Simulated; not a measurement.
Reactions of CH$_{9}$NSiSn (`[CH3][SnH2][SiH2]N`).

Calculated with an electronic-structure code (gas phase, PBE0-D4/def2-TZVP geometries, no zero-point term in ΔE). CCSD(T)/CBS adds triple-zeta CCSD(T) − MP2 to the extrapolated MP2 energy (def2 sets, frozen cores). This one scheme is used for every species. DFT in def2-TZVPP. def2 core potentials past Kr. For Ge, Sn outer-core shells are correlated without core-valence functions, which leaves a few kJ/mol of doubt a bond. Scalar relativity is left out up to krypton. One conformer a species, not always the lowest. Close contacts that the SMILES don't draw, and that count in the energies: S···Al 2.50 Å in `[CH3][AlH][CH2]S`; S···Al 2.52 Å in `[CH3][Al]([CH3])[CH2]S`.

```csv
reaction,CCSD(T)/CBS(def2) (kJ/mol)
`[CH3][SnH2][SiH2]N` + `[NH2][GeH2][CH2]Cl` → `N[SiH2][CH2][GeH2][NH2]` + `[CH3][SnH2][Cl]`,-172
`[CH3][SnH2][SiH2]N` + `F[SiH2][SiH3]` → `N[SiH2][SiH](F)[SiH3]` + `[CH3][SnH3]`,29
`[CH3][SnH2][SiH2]N` + `NC([SiH3])[SiH2]Cl` → `[CH3][SnH2][SiH2]Cl` + `N[SiH2]C(N)[SiH3]`,?
`[CH3][SnH2][SiH2]N` → `[NH2][SnH2][CH2][SiH3]`,61
`[CH3][SnH2][SiH2]N` + `CC(C)S` → `C[SiH2][SnH2][CH3]` + `CC(N)S`,72
`[CH3][SnH2][SiH2]N` + `[OH][AlH2]` → `[CH3][SnH2][O][AlH2]` + `N[SiH3]`,?
`[CH3][SnH2][SiH2]N` + `N[Si](O)(Cl)Cl` → `N[SiH2]O[Si](N)(Cl)Cl` + `[CH3][SnH3]`,-113
`[CH3][SnH2][SiH2]N` + `[CH3][AlH][CH2]S` → `N[SiH2][SnH3]` + `[CH3][Al]([CH3])[CH2]S`,-16
`[CH3][SnH2][SiH2]N` + H–F → `[CH3][SnH2][F]` + `N[SiH3]`,?
`[CH3][SnH2][SiH2]N` + `CB(C)O` → `[CH3][SnH2][SiH2]O` + `CB(C)N`,-31
```

(1) Fill in the missing values. (Best estimate.)

Largest T1 diagnostic: 0.013, for `[CH3][SnH2][O][AlH2]`.

Results:

(1) The program gave: `[CH3][SnH2][SiH2]N` + `NC([SiH3])[SiH2]Cl` → `[CH3][SnH2][SiH2]Cl` + `N[SiH2]C(N)[SiH3]`: -4.7 kJ/mol; `[CH3][SnH2][SiH2]N` + `[OH][AlH2]` → `[CH3][SnH2][O][AlH2]` + `N[SiH3]`: -20.2 kJ/mol; `[CH3][SnH2][SiH2]N` + H–F → `[CH3][SnH2][F]` + `N[SiH3]`: -41.1 kJ/mol.

Wall-clock times of runs on species here (2 to 15 atoms): PBE0-D4/def2-TZVPP single point (27 runs), 0.15 to 8.5 s each on 2 to 4 threads, plus one NVIDIA H100 GPU for 4 of the runs; PBE0-D4/def2-TZVP vibrational analysis (14 runs), 1.2 s to 3.8 min each on 2 to 4 threads. They ran on various AMD EPYC and Arm Neoverse processors (where recorded). Some hosts and some GPUs were shared, and the program was a development build.
